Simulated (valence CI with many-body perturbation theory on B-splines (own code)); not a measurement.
## Energy levels of Lv CIII

Calculated by valence CI with perturbative core correlation (CI+MBPT): four valence electrons over a frozen Dirac-Fock core [Ne], a basis of 11 s, 11 p, 10 d, 8 f, 5 g, 2 h functions for each j, with the one-electron correlation potential Σ1, the two-electron term Σ2, the three-electron term Σ3, Breit, model QED; selected CI, second order for the rest, scaled by the run's own slope (own B-spline code, finite nucleus).

The last digits are not significant, and no measured levels were compared; by estimate large intervals hold to a few tenths of a per cent, small ones and those within an open d or f shell to about a per cent. Among the levels kept, up to 1100 cm⁻¹ of a level comes from second order outside the variational space, and about a tenth of that is noise between levels of different J, which matters for small intervals. The start configuration was taken from a lighter ion of the sequence.

Levels 136 to 180 of 197, with energies above the lowest level, (3s^2 3p1/2^2) J=0. "Leading %" is the weight of the configuration and term that name the level; weights of strongly mixed levels are sums over their largest components and can fall short. In the jj column 3d3/2^4 stands for four electrons in 3d with j = 3/2.

| No. | Configuration | Term | J | E (eV) | Leading % | Leading jj | g |
| --- | --- | --- | --- | --- | --- | --- | --- |
| 136 | 3s.3p2.3d | 3F | 3 | 11791 | 25 | 3s 3p3/2^2 3d3/2 (100 %) | 1.234 |
| 137 | 3s.3p2.3d | 5P | 1 | 11791 | 26 | 3s 3p3/2^2 3d3/2 (75 %) | 1.558 |
| 138 | 3s.3p2.3d | 3F | 4 | 11798 | 43 | 3s 3p3/2^2 3d3/2 (100 %) | 1.179 |
| 139 | 3p4 | 1D | 2 | 11799 | 20 | 3s 3p3/2^2 3d3/2 (69 %) | 1.195 |
| 140 | 3s.3p2.3d | 3D | 1 | 11848 | 61 | 3s 3p3/2^2 3d3/2 (97 %) | 0.589 |
| 141 | 3s.3p2.3d | 3F | 3 | 11870 | 32 | 3s 3p3/2^2 3d3/2 (100 %) | 0.975 |
| 142 | 3s.3p2.3d | 3D | 2 | 11871 | 47 | 3s 3p3/2^2 3d3/2 (98 %) | 1.071 |
| 143 | 3s.3p2.3d | 3P | 0 | 11876 | 78 | 3s 3p3/2^2 3d3/2 (99 %) |  |
| 144 | 3s.3p2.3d | 3D | 1 | 11892 | 44 | 3s 3p3/2^2 3d3/2 (86 %) | 1.027 |
| 145 | 3s.3p2.3d | 3F | 2 | 11899 | 26 | 3s 3p3/2^2 3d3/2 (76 %) | 1.026 |
| 146 | 3s.3p2.4p | 3P° | 2 | 11942 | 37 | 3s 3p1/2^2 4p3/2 (97 %) | 1.469 |
| 147 | 3s.3p2.4p | 3D° | 1 | 11955 | 28 | 3s 3p1/2^2 4p3/2 (100 %) | 1.150 |
| 148 | 3s2.3p.4d | 3F° | 3 | 12047 | 44 | 3s^2 3p1/2 4d5/2 (100 %) | 1.086 |
| 149 | 3s2.3p.4d | 3P° | 2 | 12051 | 46 | 3s^2 3p1/2 4d5/2 (97 %) | 1.284 |
| 150 | 3s.3p2.4d | 3D | 2 | 12104 | 28 | 3s 3p1/2^2 4d3/2 (94 %) | 1.064 |
| 151 | 3s.3p2.4d | 3D | 1 | 12107 | 49 | 3s 3p1/2^2 4d3/2 (100 %) | 0.482 |
| 152 | 3p3.3d | 3F° | 2 | 12110 | 39 | 3p1/2 3p3/2^2 3d3/2 (85 %) | 0.988 |
| 153 | 3p3.3d | 5D° | 1 | 12119 | 41 | 3p1/2 3p3/2^2 3d3/2 (91 %) | 1.010 |
| 154 | 3p3.3d | 5D° | 0 | 12127 | 50 | 3p1/2 3p3/2^2 3d3/2 (90 %) |  |
| 155 | 3p3.3d | 3F° | 3 | 12134 | 31 | 3p1/2 3p3/2^2 3d3/2 (95 %) | 1.016 |
| 156 | 3p3.3d | 3G° | 4 | 12135 | 44 | 3p1/2 3p3/2^2 3d3/2 (88 %) | 1.021 |
| 157 | 3s2.3p.4f | 3G | 3 | 12141 | 73 | 3s^2 3p1/2 4f5/2 (100 %) | 0.799 |
| 158 | 3s2.3p.4f | 3F | 2 | 12157 | 42 | 3s^2 3p1/2 4f5/2 (94 %) | 0.888 |
| 159 | 3p3.3d | 3F° | 2 | 12167 | 20 | 3p1/2 3p3/2^2 3d3/2 (70 %) | 1.103 |
| 160 | 3s.3p.3d2 | 5D° | 1 | 12171 | 22 | 3s 3p3/2 3d3/2^2 (60 %) | 1.193 |
| 161 | 3p3.3d | 3F° | 2 | 12175 | 49 | 3p1/2 3p3/2^2 3d3/2 (73 %) | 0.845 |
| 162 | 3p3.3d | 3D° | 3 | 12178 | 15 | 3p1/2 3p3/2^2 3d3/2 (60 %) | 1.127 |
| 163 | 3s.3p.3d2 | 5D° | 0 | 12203 | 65 | 3s 3p3/2 3d3/2^2 (90 %) |  |
| 164 | 3s.3p.3d2 | 5G° | 3 | 12213 | 16 | 3s 3p3/2 3d3/2^2 (79 %) | 1.037 |
| 165 | 3p3.3d | 3D° | 1 | 12215 | 17 | 3p1/2 3p3/2^2 3d3/2 (64 %) | 0.989 |
| 166 | 3s.3p.3d2 | 3G° | 4 | 12220 | 27 | 3s 3p3/2 3d3/2^2 (88 %) | 1.111 |
| 167 | 3s.3p.3d2 | 5F° | 2 | 12223 | 17 | 3s 3p3/2 3d3/2^2 (65 %) | 1.123 |
| 168 | 3s.3p.3d2 | 5D° | 1 | 12234 | 18 | 3p1/2 3p3/2^2 3d3/2 (65 %) | 1.109 |
| 169 | 3s2.3p.4f | 3D | 3 | 12262 | 54 | 3s^2 3p1/2 4f7/2 (99 %) | 1.190 |
| 170 | 3s2.3p.4f | 3G | 4 | 12266 | 42 | 3s^2 3p1/2 4f7/2 (100 %) | 1.061 |
| 171 | 3s.3p.3d2 | 3P° | 2 | 12267 | 28 | 3s 3p3/2 3d3/2^2 (76 %) | 1.422 |
| 172 | 3s.3p.3d2 | 3F° | 2 | 12287 | 37 | 3s 3p3/2 3d3/2^2 (87 %) | 0.888 |
| 173 | 3s.3p.3d2 | 3D° | 1 | 12287 | 27 | 3s 3p3/2 3d3/2^2 (81 %) | 0.798 |
| 174 | 3s.3p.3d2 | 3G° | 3 | 12294 | 31 | 3s 3p3/2 3d3/2^2 (76 %) | 0.970 |
| 175 | 3s.3p.3d2 | 3P° | 1 | 12344 | 20 | 3s 3p3/2 3d3/2^2 (79 %) | 1.053 |
| 176 | 3s.3p2.4d | 3D | 3 | 12379 | 40 | 3s 3p1/2^2 4d5/2 (99 %) | 1.311 |
| 177 | 3s.3p2.4d | 3D | 2 | 12382 | 27 | 3s 3p1/2^2 4d5/2 (100 %) | 1.049 |
| 178 | 3s.3p2.3d | 5F | 5 | 12383 | 65 | 3s 3p3/2^2 3d5/2 (100 %) | 1.294 |
| 179 | 3s.3p2.3d | 3F | 4 | 12390 | 49 | 3s 3p3/2^2 3d5/2 (100 %) | 1.302 |
| 180 | 3s.3p2.3d | 3P | 0 | 12434 | 71 | 3s 3p3/2^2 3d5/2 (99 %) |  |

Time and hardware: the calculation behind this took 2.2 min on one thread of Arm Neoverse V1. The host was shared with other jobs, which can slow a run.
